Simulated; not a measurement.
The mendelevium ion Md55+, configuration [Kr] 4d10. Method: non-relativistic Kohn-Sham, PBE, spin-polarised, spherical densities, point nucleus; relativity is left out, which matters for an element this heavy; computed with a radial shooting solver on a logarithmic mesh with Libxc functionals.

Unscreened Slater integrals over Kohn-Sham orbitals (cm^-1). They are taken over the spin-up orbitals. Empty in this configuration: 5s.

| integral | value |
|---|---|
| F0(4d,4d) | 697060 |
| F2(4d,4d) | 355920 |
| F4(4d,4d) | 242940 |
| F0(4d,4p) | 679690 |
| F2(4d,4p) | 346990 |
| G1(4d,4p) | 416120 |
| G3(4d,4p) | 270650 |
| F0(4d,4s) | 673420 |
| G2(4d,4s) | 314460 |
| F0(4d,3d) | 889020 |
| F2(4d,3d) | 269200 |
| F4(4d,3d) | 136160 |
| G0(4d,3d) | 82493 |
| G2(4d,3d) | 107430 |
| G4(4d,3d) | 85588 |
| F0(4d,5s) | 464410 |
| G2(4d,5s) | 46668 |
| F0(4p,4p) | 666270 |
| F2(4p,4p) | 347660 |
| F0(4p,4s) | 660550 |
| G1(4p,4s) | 442810 |
| F0(4p,3d) | 847680 |
| F2(4p,3d) | 239600 |
| G1(4p,3d) | 76512 |
| G3(4p,3d) | 77390 |
| F0(4p,5s) | 459960 |
| G1(4p,5s) | 47049 |
| F0(4s,4s) | 655500 |
| F0(4s,3d) | 831760 |
| G2(4s,3d) | 71758 |
| F0(4s,5s) | 458180 |
| G0(4s,5s) | 34728 |
| F0(3d,3d) | 1595800 |
| F2(3d,3d) | 825070 |
| F4(3d,3d) | 533710 |
| F0(3d,5s) | 524170 |
| G2(3d,5s) | 25324 |
| F0(5s,5s) | 386100 |

Timing: the calculation behind this took 0.17 s on one thread (processor not recorded).
